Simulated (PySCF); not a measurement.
F4Sb (SMILES [F][Sb+]([F])([F])[F]), charge +1, singlet, at a GFN2-xTB geometry (all electrons, no relativity). Base run: PySCF with BLYP/3-21G.

Geometry (Å):
```xyz
5

Sb     0.0000     0.0000     0.0000
F      1.7872    -0.3036    -0.6279
F     -0.0816     0.8102     1.7370
F     -0.7351     1.1280    -1.3666
F     -0.9705    -1.6347     0.2575
```
Charge +1, spin multiplicity 1.
All else is at PySCF's defaults.
Base energy -6685.11561 Eh.

The base run was repeated with changes; each row names its change, and settings that it needs were set with it.

| change | ΔE vs base (kcal/mol) | outcome |
|---|---|---|
| base | 0.000 | converged |
| charge = 3; multiplicity = 1 | - | not converged |
| charge = 2; multiplicity = 2 | - | not converged |
| charge = 2; multiplicity = 4 | - | not converged |
| charge = 0; multiplicity = 2 | … | converged |
| charge = 1; multiplicity = 5 | - | not converged |
| charge = 2; multiplicity = 2; reference = restricted open-shell | - | not converged |
| reference = unrestricted | 0.000 | converged |
| charge = 1; multiplicity = 3; reference = restricted open-shell | - | not converged |
| charge = 2; multiplicity = 4; reference = restricted open-shell | - | not converged |
| charge = 1; multiplicity = 3 | - | not converged |

Question: Fill in the missing entries.

Answer: 
- charge = 0; multiplicity = 2, ΔE vs base (kcal/mol): -199.0

Open shells are given as the SCF converged; they aren't shown to be the lowest states, and a large step between rows can be another state.

All states are at the same geometry, so the differences are vertical. Another spin state of an ion may lie lower. Anions depend strongly on diffuse functions, and one that lies above the neutral species isn't bound at this level. A row whose <S^2> is well above S(S+1) is a mixture of spin states.
